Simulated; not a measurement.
K, doublet.

Input for the program:
Input:
```yaml
crystal:
  periodic: [false, false, false]
  atoms:
    - {symbol: K, position_ang: [0.00000000, 0.00000000, 0.00000000]}
basis:
  gaussian:
    orbitals: def2-SVP
hamiltonian:
  xc: b3lyp5
magnetization: {spin_polarized: true, initial_magnetization: 1}
```

Question: Estimate the total energy that B3LYP5/def2-SVP returns for this input.

Answer: -599.7743 Eh

Question: What is the computed <S^2> (B3LYP5/def2-SVP)?

Answer: 0.750

Question: Estimate the number of basis functions that B3LYP5/def2-SVP returns for this input.

Answer: 24
